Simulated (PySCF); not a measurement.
Gas-phase equilibrium of 1 mol NF3, 1.5 mol H2O at 1800 K and 0.133 bar, among 26 species (NH, O2, F2, N2, O, NO, F, HO2, HOF, H2O, H, FO, H2O2, O3, HF, H2, N2H2, NH2OH, N, N2O, NH3, F2O, NO2, NF3, NH2, OH). Only gases are allowed; each row takes one source of thermochemistry for all species, and Cantera finds the minimum.

Energies from PySCF, thermal terms from the rigid-rotor harmonic-oscillator model, ideal gas at 1 bar. 'Table' is the NASA 1993 thermochemical table (part measured, part estimated). † marks an energy on the PBE0/def2-TZVP geometry and frequencies; other levels use their own. MP2 and CCSD(T) freeze the core. 6-31G* has spherical d functions here. Open shells (unrestricted) among the columns below: O2 (multiplicity 3), O (multiplicity 3, electronic degeneracy 9), NO (multiplicity 2, electronic degeneracy 4), F (multiplicity 2, electronic degeneracy 6), OH (multiplicity 2, electronic degeneracy 4); the rest are closed-shell singlets. Spin-orbit splitting is ignored; it lowers the true energy and changes the entropy of O, NO, F, OH. B3LYP is the form with VWN-RPA correlation. MP2 isn't extrapolated to the basis-set limit. CCSD(T) isn't extrapolated to the basis-set limit. The harmonic model lacks anharmonicity and excited electronic states, which grow with temperature; levels with a mode under 35 cm⁻¹ are left out. The table's entry may be an old estimate for OH (not checked at source).

Molecules larger than those listed are left out. Also missing: (HF)n, which can matter at low temperature or high pressure. Table species left out: FO2, HNO, HNO2, HNO3, H2F2, H3F3, H4F4, NF, NF2, NO3, N2H4.

Mole fractions:

```tsv
thermochemistry	x HF	x O2	x N2	x NO	x F	x O	x H2O	x OH
table	0.71	0.18	0.12	0.0015	0.00044	0.00014	0.00020	4.8e-5
B3LYP/6-31G*	0.70	0.18	0.12	0.0019	0.0012	8.9e-5	0.00051	0.00013
BLYP/def2-TZVP†	0.71	0.18	0.12	0.0017	0.00028	2.0e-5	0.00012	3.5e-5
CCSD(T)/def2-SVP†	0.70	0.17	0.12	0.0019	0.0013	0.00084	0.00055	0.00019
MP2/def2-TZVPP†	0.71	0.18	0.12	0.00068	0.00024	8.0e-5	0.00011	1.8e-5
PBE0/def2-TZVP	0.71	0.18	0.12	0.0016	0.00057	8.8e-5	0.00025	7.5e-5
r2SCAN/def2-TZVP†	0.71	0.18	0.12	0.0012	0.00046	4.3e-5	0.00019	6.8e-5
```
The most sensitive of these is O: it spans a factor of 10^1.6 over these rows; at this temperature one factor of ten is RT ln 10 = 34 kJ/mol.
